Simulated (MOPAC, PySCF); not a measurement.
cyclo[22]carbon `c1c#cc#cc#cc#cc#cc#cc#cc#cc#cc#cc#1`, neutral singlet in the gas phase. The geometry has D11h symmetry (within 0.05 Å) and had no frequency check at the DFT level, so a distortion to lower symmetry isn't ruled out.

Cartesian coordinates (Å):
```xyz
22

C     -4.3280     1.3429    -0.0048
C     -3.8239     2.4633    -0.0049
C     -2.9155     3.4701    -0.0047
C     -1.8856     4.1401    -0.0041
C     -0.5770     4.4956    -0.0029
C      0.6516     4.5021    -0.0016
C      1.9446     4.0933     0.0001
C      2.9816     3.4345     0.0015
C      3.8483     2.3916     0.0027
C      4.3649     1.2769     0.0036
C      4.5305    -0.0690     0.0044
C      4.3628    -1.2861     0.0049
C      3.7746    -2.5079     0.0050
C      2.9755    -3.4412     0.0048
C      1.8200    -4.1510     0.0041
C      0.6431    -4.5036     0.0030
C     -0.7127    -4.4758     0.0014
C     -1.8933    -4.1358    -0.0001
C     -3.0188    -3.3794    -0.0015
C     -3.8282    -2.4551    -0.0027
C     -4.3664    -1.2104    -0.0037
C     -4.5478     0.0047    -0.0044
```
Charge 0, multiplicity 1.

All levels are single points at this geometry (CAM-B3LYP-D3(BJ)/def2-SVP); Pople sets use spherical d functions. Orbital energies aren't observables, and empty levels follow the basis.

PBE/6-31G* in PySCF gives HOMO (eV) = -5.78.

Problem. Estimate the HOMO (eV) from each of these levels: CAM-B3LYP-D3(BJ)/def2-SVP in PySCF; PBE-D3(BJ)/def2-SVP in PySCF; PBE0-D3(BJ)/def2-SVP in PySCF; B3LYP/6-31G* in PySCF; HF/6-31G* in PySCF; AM1 in MOPAC; PM3 in MOPAC; PM6 in MOPAC; PM7 in MOPAC.

Solution. 
```tsv
level	HOMO (eV)
CAM-B3LYP-D3(BJ)/def2-SVP in PySCF	-7.78
PBE-D3(BJ)/def2-SVP in PySCF	-6.07
PBE0-D3(BJ)/def2-SVP in PySCF	-6.90
B3LYP/6-31G* in PySCF	-6.33
HF/6-31G* in PySCF	-8.41
AM1 in MOPAC	-9.23
PM3 in MOPAC	-9.04
PM6 in MOPAC	-9.48
PM7 in MOPAC	-9.44
```
